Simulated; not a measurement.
Results of a calculation; reference values are marked as such.
Kinetic energies: the exact non-interacting value of the Kohn-Sham orbitals and orbital-free approximations, as 100 (|E| - |E exact|)/|E exact|, negative where the magnitude is too small. Species: F8+ 1s1; Rh4+ [Kr] 4d5; Tc [Kr] 4d5 5s2; Ca [Ar] 4s2. Code: a radial shooting solver on a logarithmic mesh with Libxc functionals. Model: non-relativistic Kohn-Sham, exchange-only B88, spin-polarised, spherical densities, point nucleus. Every spin shell is full or empty, so the densities are truly spherical. Functionals are evaluated on that one density, not self-consistently.

functional,F8+,Rh4+,Tc,Ca
exact (hartree),40.4759,4682.33,4204.84,676.753
Thomas-Fermi,-8.30,-5.46,-5.53,-6.95
von Weizsacker,0.00,-56.90,-56.30,-43.36
TF + vW,+91.70,+37.64,+38.17,+49.70
TF + vW/9,+2.81,-0.67,-0.68,-0.66
TF + vW/5,+11.70,+3.16,+3.21,+4.38
LC94,+2.30,+0.08,+0.08,+0.08
APBEK,+2.14,+0.14,+0.14,+0.20
revAPBEK,+3.04,+0.33,+0.34,+0.51
Perdew 92,+2.83,-0.66,-0.67,-0.64
Thakkar,+2.50,-0.52,-0.51,-0.21
Pearson,-2.28,-0.94,-0.96,-1.41
LKT,+62.68,+20.04,+20.35,+27.90
PG1,+55.37,+15.78,+16.03,+22.40
DePristo-Kress,+3.00,-0.06,-0.06,+0.01
Ernzerhof,+6.76,-0.37,-0.37,-0.14

Timing: 4 timed runs behind this took 0.08 to 0.32 s of wall time each, on one thread (processor not recorded).
